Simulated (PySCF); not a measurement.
Geometries of 2 isomers of C3H9BO, from PySCF, PBE0-D3(BJ)/def2-SVP geometry optimisation, gas phase. One conformer each, no zero-point energy, no frequencies.

Task: Which isomer lies lower at this level?
A.
```xyz
14
angstrom
B      2.000   -0.632   -0.484
O      0.747   -0.782   -0.042
C     -0.244    0.237   -0.138
C     -0.688    0.603    1.265
C     -1.377   -0.278   -1.002
H      2.352    0.412   -0.999
H      2.747   -1.573   -0.344
H      0.216    1.119   -0.620
H      0.155    0.995    1.852
H     -1.476    1.370    1.234
H     -1.084   -0.284    1.782
H     -1.808   -1.191   -0.563
H     -1.017   -0.521   -2.013
H     -2.172    0.477   -1.089
```
B.
```xyz
14
angstrom
B     -0.502   -1.041   -1.744
O     -0.454   -0.968   -0.163
C     -0.006   -0.020    0.490
C     -0.030   -0.111    1.975
C      0.545    1.179   -0.180
H      0.992    0.007    2.370
H     -0.623    0.722    2.385
H     -0.453   -1.070    2.297
H     -0.224    1.579   -0.864
H      1.361    0.856   -0.849
H      0.890    1.944    0.525
H      0.666   -0.926   -2.110
H     -1.180   -0.076   -2.092
H     -1.000   -2.120   -1.997
```

Result: A. That is `BOC(C)C`, 31.9 kcal/mol below the other.

```
                 SMILES             atoms numbered as above      E (Eh)  relative (kcal/mol)  relative (kJ/mol)  dipole (D)
                BOC(C)C  [BH2:1][O:2][CH:3]([CH3:4])[CH3:5]  -219.42132                  0.0                0.0        1.94
[H]B([H])([H])<-O=C(C)C                                   –  -219.37055                 31.9              133.3        6.42
```

Time and hardware: of two timed runs behind this (PBE0-D3(BJ)/def2-SVP geometry optimisation; inputs of 14 atoms), the shorter took 45 s of wall time and the longer 86 s, on one thread of AMD EPYC (where recorded). Some hosts were shared with other jobs, which can slow a run.
